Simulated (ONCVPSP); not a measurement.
# BLYP ONCV dataset for mercury (Hg), fully relativistic all-electron reference.

| Quantity | Value |
| --- | --- |
| Element | Hg |
| Generator | ONCVPSP 4.0.1 |
| Type | optimised norm-conserving Vanderbilt (ONCV) |
| Functional | BLYP |
| Relativity | fully relativistic |
| Frozen core | [Xe] 4f14 |
| Valence charge | 12 |
| Reference configuration | 5d10 6s2 |
| Partial waves | 6s: rc 1.85 bohr, ncon 4, nbas 8, qcut 4.3 1/bohr, 1 projector; p scattering state at 0.21 Ha: rc 1.95 bohr, ncon 3, nbas 7, qcut 4.7 1/bohr, 2 projectors, debl 1.3 Ha; 5d: rc 1.60 bohr, ncon 4, nbas 8, qcut 8.8 1/bohr, local; f scattering state at 0.13 Ha: rc 2.00 bohr, ncon 4, nbas 7, qcut 5.1 1/bohr, 2 projectors, debl 0.8 Ha |
| Local potential | the d channel |
| Core correction | Teter function, fcfact 2.5, rcfact 1.4 |

Open shells are filled in proportion to 2j + 1.

Q: Does this generation succeed?

A: No. ONCVPSP 4.0.1 stopped with "ERROR pspot: first pseudo wave function has node, program will stop": the optimised pseudo-wave of the first projector has a node, so the radial equation cannot be inverted for a potential. It happened in the s channel.

Cost: the ONCVPSP run behind this lasted 0.25 s of wall time on one thread (processor not recorded).
